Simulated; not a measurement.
Reactions of H₄OSSi (`O[SiH2]S`).

Calculated with an electronic-structure code (gas phase, PBE0-D4/def2-TZVP geometries, no zero-point term in ΔE). CCSD(T)/CBS is the MP2 limit (def2-TZVPP, def2-QZVPP) plus CCSD(T) − MP2 in def2-TZVPP, frozen cores. This one scheme is used for every species. Functionals use def2-TZVPP. Open shells (•) are unrestricted, without spin–orbit coupling. For Ge outer-core shells are correlated without core-valence functions, which leaves a few kJ/mol of doubt a bond. Scalar relativity is left out up to krypton. One conformer a species, not always the lowest.

```json
{"reaction": "`O[SiH2]S` + `C=NC` → `C/N=C\\[SiH2]S` + H₂O", "PBE0-D4 (kcal/mol)": "25.8", "CCSD/CBS(def2) (kcal/mol)": "28.3", "CCSD(T)/CBS(def2) (kcal/mol)": "27.2"}
{"reaction": "`O[SiH2]S` + `[OH][GeH]([F])[SiH3]` → `[SiH3][SiH2]S` + `[OH][GeH]([OH])[F]`", "PBE0-D4 (kcal/mol)": "13.8", "CCSD/CBS(def2) (kcal/mol)": "15.1", "CCSD(T)/CBS(def2) (kcal/mol)": "14.8"}
{"reaction": "`O[SiH2]S` + `OCF` → `O[SiH2]OCF` + H₂S", "PBE0-D4 (kcal/mol)": "-5.8", "CCSD/CBS(def2) (kcal/mol)": "-9.1", "CCSD(T)/CBS(def2) (kcal/mol)": "-8.6"}
{"reaction": "`O[SiH2]S` + `CO[SiH](O)O` → `CO[SiH](O)O[SiH2]O` + H₂S", "PBE0-D4 (kcal/mol)": "-12.9", "CCSD/CBS(def2) (kcal/mol)": "-16.1", "CCSD(T)/CBS(def2) (kcal/mol)": "-15.7"}
{"reaction": "`O[SiH2]S` → H₂ + `O[Si]S`", "PBE0-D4 (kcal/mol)": "40.0", "CCSD/CBS(def2) (kcal/mol)": "40.0", "CCSD(T)/CBS(def2) (kcal/mol)": "38.8"}
{"reaction": "`O[SiH2]S` + `C[O][GeH3]` → `O[SiH](S)[GeH3]` + CH₃OH", "PBE0-D4 (kcal/mol)": "0.5", "CCSD/CBS(def2) (kcal/mol)": "3.6", "CCSD(T)/CBS(def2) (kcal/mol)": "3.3"}
{"reaction": "`O[SiH2]S` + `CCCCC(C=O)CC` → `O=C[SiH](O)S` + `CCCCCCC`", "PBE0-D4 (kcal/mol)": "0.4", "CCSD/CBS(def2) (kcal/mol)": "0.7", "CCSD(T)/CBS(def2) (kcal/mol)": "0.8"}
{"reaction": "`O[SiH2]S` → H₂O + `[SiH]S`", "PBE0-D4 (kcal/mol)": "62.4", "CCSD/CBS(def2) (kcal/mol)": "62.3", "CCSD(T)/CBS(def2) (kcal/mol)": "62.0"}
{"reaction": "`O[SiH2]S` → `[SH]`• + `O[SiH2]`•", "PBE0-D4 (kcal/mol)": "94.4", "CCSD/CBS(def2) (kcal/mol)": "94.9", "CCSD(T)/CBS(def2) (kcal/mol)": "97.2"}
{"reaction": "`O[SiH2]S` + `[CH3]`• → `O[SiH2][S]`• + CH₄", "PBE0-D4 (kcal/mol)": "-18.3", "CCSD/CBS(def2) (kcal/mol)": "-17.9", "CCSD(T)/CBS(def2) (kcal/mol)": "-17.8"}
```

Largest T1 diagnostic: 0.016, for `[SiH]S`.

Wall times of runs on species here (2 to 25 atoms): PBE0-D4/def2-TZVPP single point (26 runs), 0.05 to 8.5 s each on 2 to 4 threads, plus one NVIDIA H100 GPU for 3 of the runs; MP2/def2-QZVPP single point (16 runs), 4.3 to 33 s each on 2 to 4 threads, plus one NVIDIA H100 GPU for 3 of the runs; CCSD(T)/def2-TZVPP single point (26 runs), 0.1 s to 3.7 min each on 2 to 4 threads, plus one NVIDIA H100 GPU for 3 of the runs; PBE0-D4/def2-TZVP vibrational analysis (19 runs), 0.15 s to 2.6 min each on 2 to 4 threads. They ran on various AMD EPYC, Arm Neoverse and Intel Xeon processors (where recorded). Some hosts and some GPUs were shared, so the times are rough. The program was a development build.
